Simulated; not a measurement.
Program: an electronic-structure code. Geometries: PBE0-D4/def2-TZVP. ΔE: electronic, gas phase. CBS: MP2 limit from def2 TZ/QZ plus the TZ coupled-cluster correction, frozen cores. DFT in def2-TZVPP. B3LYP here is the variant with VWN-RPA as its local correlation; programs differ in this. Each species was taken in one conformer, which may not be the lowest. Close contacts that the SMILES don't draw, and that count in the energies: Al···Cl 2.52 Å in `[SiH3][CH](Cl)[AlH][SH]`.

`[SiH3][CH](Cl)[AlH][SH]` + `C=[N][AlH][NH2]` → `C=[N][AlH][SH]` + `[NH2][AlH][CH]([SiH3])Cl`  (redistribution)

`[SiH3][CH](Cl)[AlH][SH]`:

Cartesian coordinates in Å:
```
Si -0.070 1.090 1.221
C 0.911 0.177 -0.077
Cl 1.417 -1.489 0.564
Al 0.128 -0.893 -1.520
S -1.987 -1.438 -1.468
H -0.430 2.414 0.649
H -1.309 0.333 1.537
H 0.706 1.279 2.474
H 1.843 0.682 -0.336
H 0.997 -1.310 -2.764
H -2.206 -0.846 -0.280
```

`C=[N][AlH][NH2]`:

Cartesian coordinates in Å:
```
C -1.724 -0.027 -1.306
N -0.604 -0.041 -0.770
Al 0.994 -0.059 -0.053
N 1.157 0.093 1.699
H -2.210 0.903 -1.647
H -2.313 -0.943 -1.480
H 2.260 -0.211 -0.978
H 0.400 0.193 2.354
H 2.040 0.090 2.181
```

`C=[N][AlH][SH]`:

```xyz
8

C     0.129   -1.815    0.864
N     0.137   -0.647    0.441
Al    0.159    0.993   -0.149
S    -1.008    1.408   -1.948
H     0.865   -2.567    0.540
H    -0.615   -2.176    1.591
H     0.989    2.099    0.602
H    -0.655    2.705   -1.941
```

`[NH2][AlH][CH]([SiH3])Cl`:

Z-matrix (Å, degrees):
```
C
Al 1 1.970
Cl 1 1.807 2 109.4
Si 1 1.875 2 114.9 3 121.3
H 1 1.095 2 109.7 3 -116.5
N 2 1.758 1 118.1 3 -10.0
H 2 1.582 1 121.2 3 171.0
H 4 1.485 1 111.6 2 -178.4
H 4 1.486 1 109.4 2 -57.3
H 4 1.490 1 108.4 2 61.1
H 6 1.008 2 123.6 1 2.3
H 6 1.006 2 125.5 1 -178.6
```

```tsv
level	ΔE (kcal/mol)	difference from CCSD(T)/CBS
r2SCAN-D4	0.5	0.2
PBE0-D4	0.2	-0.1
B2PLYP	-0.4	-0.7
r2SCAN	0.4	0.1
B3LYP	-0.9	-1.2
MP2/def2-TZVPP	0.4	0.1
CCSD/def2-TZVPP	-0.2	-0.5
CCSD(T)/def2-TZVPP	0.2	-0.1
HF/CBS(def2)	-1.2	-1.5
MP2/CBS(def2)	0.5	0.2
CCSD(T)/CBS	0.3	0
```

Largest T1 diagnostic among the species: 0.013.

In def2-TZVPP, CCSD(T) changes the Hartree–Fock value by +1.5 kcal/mol (the triples alone add +0.4 kcal/mol) and MP2 changes it by +1.6 kcal/mol.

CCSD(T)/CBS has its own doubt, a few kJ/mol and more with outer-core shells, so smaller differences from it don't rank the levels.

Wall-clock times of runs on species here (8 to 12 atoms): PBE0-D4/def2-TZVPP single point (4 runs), 2.4 to 5.5 s each; r2SCAN-D4/def2-TZVPP single point (4 runs), 4.3 to 7.5 s each; PBE0-D4/def2-TZVP relaxation (4 runs), 17 to 62 s each; CCSD(T)/def2-TZVPP single point (4 runs), 42 s to 2.9 min each; PBE0-D4/def2-TZVP vibrational analysis (3 runs), 87 s to 4 min each. They ran on 2 to 4 threads of various AMD EPYC, Arm Neoverse and Intel Xeon processors. The hosts were shared, so the times are rough. The program was a development build.
